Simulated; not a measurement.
One change: `COB(N)N` becomes `COB(N)S`.

PBE0-D4/def2-TZVP geometries, multiplicity 1. Each molecule was computed in one conformer, which needn't be the lowest.

```tsv
property	`COB(N)N`
size of the dipole moment (PBE/def2-TZVPP) / D	1.46
HOMO energy (B3LYP/def2-TZVPP) / eV	-6.52
HOMO energy (PBE0/def2-TZVPP) / eV	-6.76
HOMO energy (ωB97M-V/def2-TZVPP) / eV	-9.15
size of the dipole moment (B3LYP/def2-TZVPP) / D	1.50
LUMO energy (B3LYP/def2-TZVPP) / eV	0.55
```

Task: What does the change do to each property? (An estimate is asked.)

Result: The calculation gave: 
```
                                        property  `COB(N)S`  shift
  size of the dipole moment (PBE/def2-TZVPP) / D       1.02  -0.44
             HOMO energy (B3LYP/def2-TZVPP) / eV      -6.82  -0.30
              HOMO energy (PBE0/def2-TZVPP) / eV      -7.07  -0.31
           HOMO energy (ωB97M-V/def2-TZVPP) / eV      -9.30  -0.15
size of the dipole moment (B3LYP/def2-TZVPP) / D       0.97  -0.53
             LUMO energy (B3LYP/def2-TZVPP) / eV       0.33  -0.22
```

With PBE0 the HOMO falls by 0.31 eV and the LUMO falls by 0.26 eV, so the gap widens by about 0.05 eV. PBE moves the HOMO by -0.46 eV and ωB97M-V by -0.15 eV. The zero-point energy changes by -43.5 kJ/mol with -3 modes. Dipoles are sizes alone; their direction can turn.

B3LYP here is the variant with VWN-RPA as its local correlation; programs differ in this.

Positive LUMOs are unbound, so they and the gaps depend on the basis.

Wall times of runs on species here (11 to 12 atoms): PBE0-D4/def2-TZVPP single point (2 runs), 1.9 to 2.9 s each; B97M-V/def2-TZVPP single point (2 runs), 7.5 to 9.5 s each; wB97M-V/def2-TZVPP single point (2 runs), 8.5 to 11 s each; PBE0-D4/def2-TZVP relaxation (2 runs), 20 to 54 s each; PBE0-D4/def2-TZVP vibrational analysis (2 runs), 1.8 to 2.3 min each. They ran on 4 threads of Arm Neoverse V1 or Arm Neoverse V2. The hosts were shared with other jobs. The program was a development build.
